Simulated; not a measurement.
HfCp2MeH (C₁₁H₁₄Hf), relaxed as a singlet with RKS PBE-D4/def2-SVP, starting from the GFN2-xTB geometry. Force threshold 0.03 eV/Å.

In the def2 sets Hf takes a core potential; there is no spin–orbit coupling. The relaxation made no stability test and no search for a lower SCF solution.

Start:

| atom | x (Å) | y (Å) | z (Å) |
| --- | --- | --- | --- |
| Hf1 | -0.383 | 0.303 | -0.191 |
| C2 | -0.649 | 1.004 | 2.326 |
| C3 | -0.093 | 2.172 | 1.793 |
| C4 | 1.187 | 1.867 | 1.298 |
| C5 | 1.438 | 0.504 | 1.542 |
| C6 | 0.289 | -0.047 | 2.166 |
| H7 | -1.574 | 0.939 | 2.881 |
| H8 | -0.537 | 3.155 | 1.829 |
| H9 | 1.909 | 2.585 | 0.934 |
| H10 | 2.403 | 0.020 | 1.468 |
| H11 | 0.238 | -1.012 | 2.653 |
| C12 | -0.192 | -0.999 | -2.608 |
| C13 | -0.047 | -1.894 | -1.536 |
| C14 | 1.117 | -1.532 | -0.815 |
| C15 | 1.688 | -0.407 | -1.467 |
| C16 | 0.880 | -0.097 | -2.576 |
| H17 | -0.940 | -1.060 | -3.384 |
| H18 | -0.628 | -2.792 | -1.379 |
| H19 | 1.610 | -2.154 | -0.078 |
| H20 | 2.673 | 0.001 | -1.279 |
| H21 | 1.098 | 0.650 | -3.324 |
| C22 | -2.376 | -0.630 | 0.165 |
| H23 | -2.859 | -0.928 | -0.776 |
| H24 | -3.067 | 0.088 | 0.632 |
| H25 | -2.393 | -1.521 | 0.806 |
| H26 | -0.792 | 1.783 | -1.079 |

| step | energy (eV) | largest force component (eV/Å) | SCF passes |
| --- | --- | --- | --- |
| 1 | -12919.8403 | 1.093 | 24 |
| 2 | -12920.3265 | 0.590 | 25 |
| 3 | -12920.4561 | 0.182 | 25 |
| 4 | -12920.4756 | 0.099 | 21 |
| 5 | -12920.4784 | 0.046 | 21 |
| 6 | -12920.4792 | 0.018 | 22 |

Force components are those of the run's own axes.

End:

```tsv
atom	x (Å)	y (Å)	z (Å)
Hf1	-0.2544	0.2449	-0.1589
C2	-0.6893	0.9193	2.2426
C3	-0.1674	2.0800	1.6027
C4	1.1882	1.8107	1.2405
C5	1.5039	0.4891	1.6617
C6	0.3390	-0.0727	2.2648
H7	-1.7012	0.8042	2.6464
H8	-0.7067	3.0156	1.4161
H9	1.8603	2.5016	0.7163
H10	2.4713	-0.0129	1.5387
H11	0.2543	-1.0783	2.6967
C12	-0.2777	-0.8990	-2.4529
C13	-0.0240	-1.9117	-1.4863
C14	1.2334	-1.6296	-0.8731
C15	1.7620	-0.4463	-1.4820
C16	0.8269	0.0032	-2.4588
H17	-1.1809	-0.8088	-3.0691
H18	-0.6881	-2.7494	-1.2422
H19	1.7240	-2.2371	-0.1022
H20	2.7243	0.0264	-1.2496
H21	0.9329	0.8859	-3.0990
C22	-2.3328	-0.5880	0.1388
H23	-2.7922	-0.9322	-0.8130
H24	-2.9870	0.2119	0.5554
H25	-2.3861	-1.4414	0.8531
H26	-0.6329	1.8146	-1.0867
```

By distances, no bond broke or formed. The bond that changes most is Hf1–C3, from 2.74 to 2.55 Å (atoms count from 1).

No frequencies were taken in this run, so the end may be a saddle point.

Hardware: 2 threads of AMD EPYC 7R13 on a shared host and a share (18 GiB) of an NVIDIA H100 80GB HBM3. Wall time 14 s, peak host memory 0.95 GiB.
